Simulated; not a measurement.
`CC[SiH2][SnH3]` + `O[Si]1(F)CO1` → `O[Si]1([SnH3])CO1` + `CC[SiH2]F`  (redistribution)

Computed with an electronic-structure code on PBE0-D4/def2-TZVP structures; ΔE is electronic, products minus reactants. CCSD(T)/CBS adds triple-zeta CCSD(T) − MP2 to the extrapolated MP2 energy (def2 sets, frozen cores). This one scheme is used for every species. DFT in def2-TZVPP. B3LYP here is the variant with VWN-RPA as its local correlation; programs differ in this. def2 core potentials past Kr. For Sn outer-core shells are correlated without core-valence functions, which leaves a few kJ/mol of doubt a bond. One conformer a species, not always the lowest.

**Question.** Is it downhill or uphill in electronic energy at CCSD(T)/CBS, and by how much? (An estimate is asked.)

**Answer.** The program gave: Uphill: ΔE = +15.7 kJ/mol.

**Question.** What do these levels give: B3LYP-D4, PBE0, CCSD/def2-TZVPP, MP2/def2-QZVPP, HF/CBS(def2), CCSD/CBS(def2)? (Best estimate.)

**Answer.** The program gave: B3LYP-D4 12.0, PBE0 13.0, CCSD/def2-TZVPP 18.3, MP2/def2-QZVPP 15.2, HF/CBS(def2) 16.3, CCSD/CBS(def2) 16.4 kJ/mol.

Largest T1 diagnostic among the species: 0.014.

From PBE to PBE0 (25 % exact exchange), in def2-TZVPP and without D4, ΔE moves by +4.6 kJ/mol.

Wall times of runs on species here: PBE0-D4/def2-TZVP vibrational analysis (3 runs), 1.7 to 2.5 min each. They ran on 2 to 4 threads of various AMD EPYC and Arm Neoverse processors, plus one NVIDIA H100 GPU for one of the runs. Shared hosts and GPUs; development build.
